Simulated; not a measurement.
The numbers below are computed, except where a source is named.
Trend from Ac to Lr: ionisation energy by Delta-SCF between NIST ground configurations, and size. Code: a radial shooting solver on a logarithmic mesh with Libxc functionals. Model: Dirac Kohn-Sham, LDA (Slater exchange, Perdew-Wang correlation), spin-unpolarised, spherical densities, point nucleus; open shells fill j = l - 1/2 first.

| species | configuration | configuration of the ion | IE (eV) | NIST (eV) | kind | -e(HOMO) (eV) | r at 0.001 e/bohr^3 (bohr) |
|---|---|---|---|---|---|---|---|
| Ac | [Rn] 6d1 7s2 | [Rn] 7s2 | 5.491 | 5.380 | exp. | 2.533 (6d3/2) | 5.52 |
| Th | [Rn] 6d2 7s2 | [Rn] 6d1 7s2 | 6.577 | 6.307 | exp. | 3.386 (6d3/2) | 5.45 |
| Pa | [Rn] 5f2 6d1 7s2 | [Rn] 5f2 7s2 | 5.803 | 5.9 | semi-emp. | 2.527 (5f5/2) | 5.40 |
| U | [Rn] 5f3 6d1 7s2 | [Rn] 5f3 7s2 | 5.845 | 6.194 | exp. | 2.670 (6d3/2) | 5.35 |
| Np | [Rn] 5f4 6d1 7s2 | [Rn] 5f4 6d1 7s1 | 6.971 | 6.266 | exp. | 2.624 (6d3/2) | 5.31 |
| Pu | [Rn] 5f6 7s2 | [Rn] 5f6 7s1 | 6.549 | 6.026 | exp. | 2.230 (5f5/2) | 5.22 |
| Am | [Rn] 5f7 7s2 | [Rn] 5f7 7s1 | 6.630 | 5.974 | exp. | 1.779 (5f7/2) | 5.18 |
| Cm | [Rn] 5f7 6d1 7s2 | [Rn] 5f7 7s2 | 5.746 | 5.992 | exp. | 2.412 (6d3/2) | 5.19 |
| Bk | [Rn] 5f9 7s2 | [Rn] 5f9 7s1 | 6.787 | 6.198 | exp. | 2.768 (5f7/2) | 5.10 |
| Cf | [Rn] 5f10 7s2 | [Rn] 5f10 7s1 | 6.865 | 6.282 | exp. | 3.219 (5f7/2) | 5.06 |
| Es | [Rn] 5f11 7s2 | [Rn] 5f11 7s1 | 6.943 | 6.368 | exp. | 3.644 (5f7/2) | 5.03 |
| Fm | [Rn] 5f12 7s2 | [Rn] 5f12 7s1 | 7.023 | 6.5 | semi-emp. | 4.043 (5f7/2) | 4.99 |
| Md | [Rn] 5f13 7s2 | [Rn] 5f13 7s1 | 7.104 | 6.6 | semi-emp. | 4.317 (7s1/2) | 4.96 |
| No | [Rn] 5f14 7s2 | [Rn] 5f14 7s1 | 7.187 | 6.626 | exp. | 4.365 (7s1/2) | 4.93 |
| Lr | [Rn] 5f14 7s2 7p1 | [Rn] 5f14 7s2 | 4.864 | 4.96 | exp. | 2.497 (7p1/2) | 5.19 |

Reference values: NIST Atomic Spectra Database (exp. = measured, semi-emp. = semi-empirical, theory = theoretical value adopted there). Spin polarisation and multiplet splitting are left out, so open shells lie too high by an amount that depends on their filling.

Beside tabulated values, note that spin-unpolarised runs miss the spin-polarisation part of the exchange energy of open shells.

Timing: 30 timed runs behind this took 0.25 to 0.33 s of wall time each (median 0.3 s), on one thread (processor not recorded).
